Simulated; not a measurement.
Species: Ds I. Configuration: [Hg] 5f14 6p5.5 6d9 7s1 7d0.5 (fractional occupations, a model configuration).

All-electron calculation, Dirac Kohn-Sham, PBE, spin-unpolarised, spherical densities, point nucleus; open shells are shared between the two j in proportion to 2j + 1. Program: a radial shooting solver on a logarithmic mesh with Libxc functionals.

Energy parts (eV):
part                       energy
total                 -1229778.33
kinetic                1757328.87
electron-nucleus      -3408882.81
Hartree                 440276.92
exchange-correlation    -18501.32

Orbitals (lengths in bohr, moments of r in powers of bohr; <r^-3> diverges for s and p1/2; r(max) is where P^2 peaks):
orbital     occ.  eigenvalue (eV)   <r^-3>    r(max)      <r^2>       <r^4>
1s1/2          2        -183494.2        -  0.005465  0.0001481   6.850e-08
2s1/2          2        -36956.74        -   0.03564   0.002115   8.340e-06
2p1/2          2        -35767.98        -   0.02363   0.001384   4.460e-06
2p3/2          4        -25934.60    69060   0.03534   0.002538  0.00001275
3s1/2          2        -9839.995        -    0.1025    0.01398   0.0003011
3p1/2          2        -9314.564        -   0.09374    0.01232   0.0002469
3p3/2          4        -6945.715    18600    0.1165    0.01832   0.0005263
3d3/2          4        -6204.105     3366   0.08818    0.01343   0.0003178
3d5/2          6        -5792.504     2276   0.09376    0.01495   0.0003855
4s1/2          2        -2777.551        -    0.2273    0.06307    0.005695
4p1/2          2        -2532.197        -    0.2223    0.06165    0.005568
4p3/2          4        -1862.499     5404    0.2641    0.08601     0.01069
4d3/2          4        -1504.015    953.1    0.2501    0.08194     0.01021
4d5/2          6        -1394.438    621.6    0.2609    0.08891     0.01195
4f5/2          6        -923.3993    168.0    0.2139    0.07673    0.009964
4f7/2          8        -891.4231    152.7    0.2185    0.07981     0.01073
5s1/2          2        -705.1665        -    0.4544     0.2463     0.08425
5p1/2          2        -598.9898        -    0.4605     0.2578     0.09372
5p3/2          4        -410.5296     1512    0.5398     0.3572      0.1799
5d3/2          4        -262.4556    238.9    0.5599     0.4077      0.2441
5d5/2          6        -235.6608    152.4    0.5825     0.4436      0.2895
5f5/2          6         -63.0139    29.26    0.6348     0.6464      0.7161
5f7/2          8         -57.6492    26.05    0.6478     0.6795      0.7966
6s1/2          2        -123.3648        -    0.9100      1.055       1.567
6p1/2    1.83333         -86.8913        -    0.9626      1.231       2.192
6p3/2    3.66667         -49.8602    274.5     1.162      1.876       5.196
6d3/2        3.6         -11.2644    24.44     1.430      3.690       24.34
6d5/2        5.4          -8.6787    14.04     1.524      4.403       35.91
7s1/2          1         -11.3462        -     2.173      7.274       82.36
7p1/2          0          -4.8779        -     2.642      12.46       267.5
7p3/2          0          -2.4947    14.67     3.600      24.84        1140
7d3/2        0.2          -0.4475  0.04191     14.73      261.3       99590
7d5/2        0.3          -0.4425  0.03190     14.85      266.2      102700

The highest occupied level is 7d5/2 at -0.442 eV. The configuration is held as typed, so some empty levels lie below it. Summed over all electrons, <r^2> = 206.6 bohr^2, which gives a Langevin (diamagnetic) susceptibility term of -164 x 10^-6 cm^3/mol. The density falls to 0.001 e/bohr^3 at r = 4.27 bohr.

Timing: the run behind this took 0.37 s of wall time on one thread (processor not recorded).
